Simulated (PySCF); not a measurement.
Magnetic susceptibility: `C#C/C=C/CCCCN`, C$_{8}$H$_{13}$N

Geometry (Å), atoms numbered from 1 in this order:
```xyz
22

C     5.323    1.184   -0.363
C     4.296    0.602   -0.139
C     3.100   -0.088    0.144
C     2.049   -0.099   -0.673
C     0.769   -0.810   -0.389
C    -0.402    0.176   -0.298
C    -1.727   -0.542   -0.065
C    -2.899    0.433    0.025
N    -4.127   -0.295    0.305
H     6.217    1.694   -0.562
H     3.081   -0.627    1.084
H     2.091    0.450   -1.605
H     0.847   -1.370    0.545
H     0.567   -1.523   -1.194
H    -0.458    0.755   -1.223
H    -0.217    0.875    0.521
H    -1.911   -1.243   -0.884
H    -1.685   -1.118    0.860
H    -2.735    1.126    0.855
H    -2.947    1.028   -0.905
H    -4.334   -0.935   -0.455
H    -4.909    0.345    0.390
```

The calculation used GIAO PBE/6-31G magnetisability, non-relativistic, IEF-PCM acetone (PySCF 2.14.0). Geometry: GFN2-xTB.

Problem. How diamagnetic is it, and how anisotropic?

Solution. Isotropic -1486 × 10⁻³⁰ J/T², or -89.5 × 10⁻⁶ cm³/mol; principal values -1560, -1529, -1368 × 10⁻³⁰ J/T², anisotropy 179 × 10⁻³⁰ J/T² (root of half the summed squared differences of the principal values). The susceptibility is in cgs units.

Problem. Split it along the inertial axes a, b, c into diamagnetic and paramagnetic parts about the centre of mass, with the quadrupole moment.

Solution. 
| axis | χ (10⁻⁶ cm³/mol) | diamagnetic (10⁻⁶ cm³/mol) | paramagnetic (10⁻⁶ cm³/mol) | summed x² of all electrons (Å²) | quadrupole Θ (D Å) |
| --- | --- | --- | --- | --- | --- |
| a | -93.5 | -274.4 | 180.9 | 682.1 | +2.43 |
| b | -91.0 | -3001.6 | 2910.7 | 39.3 | -0.91 |
| c | -84.0 | -3060.4 | 2976.4 | 25.4 | -1.52 |

Anisotropies 2χaa − χbb − χcc = -12.1 and 2χbb − χaa − χcc = -4.5 × 10⁻⁶ cm³/mol. Θ is traceless in Buckingham's convention.

Timing: the PySCF run behind this (22 atoms in its input) needed 45 s (wall time) on one thread of Intel Xeon at 2.5 GHz, with a peak memory of 0.72 GiB. The host was shared with other jobs, which can slow a run.
